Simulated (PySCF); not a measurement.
Zero-point energy (kcal/mol) of eight silicon and germanium compounds: PBE-D3(BJ) beside PBE0-D3(BJ), computed with PySCF for isolated molecules in the bases named; differences from unrounded values. The eight are the first of their class met in an unordered collection, after screening for sound electronic states; none was chosen by its value. Each level has its own optimised geometry.

| molecule | basis | PBE0-D3(BJ) | PBE-D3(BJ) | difference |
|---|---|---|---|---|
| C₃H₆OSi, SMILES C1OC=C[SiH2]1 | def2-SVP | 51.53 | 49.65 | -1.88 |
| CH7FOSi2, SMILES F[SiH2][SiH2]CO | def2-SVP | 49.99 | 48.22 | -1.77 |
| CH7ClSi2, SMILES [SiH3]C[SiH2]Cl | def2-SVP | 44.55 | 43.14 | -1.41 |
| CH8FNSi2, SMILES C[Si@@H](F)N[SiH3] | def2-SVP | 56.87 | 55.05 | -1.82 |
| C3H8ClNSi, SMILES N(=C\[Si@H](Cl)C)/C | def2-SVP | 66.64 | 64.33 | -2.30 |
| CH₅BrOSi, SMILES CO[SiH2]Br | def2-SVP | 38.42 | 37.05 | -1.37 |
| C2H3ClF2Si, SMILES F/C=C(/F)[SiH2]Cl | def2-SVP | 29.25 | 28.08 | -1.17 |
| Si(H)(F)(OH)(OMe) (CH5FO2Si), SMILES CO[SiH](O)F | def2-SVP | 43.34 | 41.78 | -1.56 |

PBE-D3(BJ) lies below PBE0-D3(BJ) in 8 and above it in 0 of the eight; the mean signed difference is -1.66 and the largest -2.30 kcal/mol.
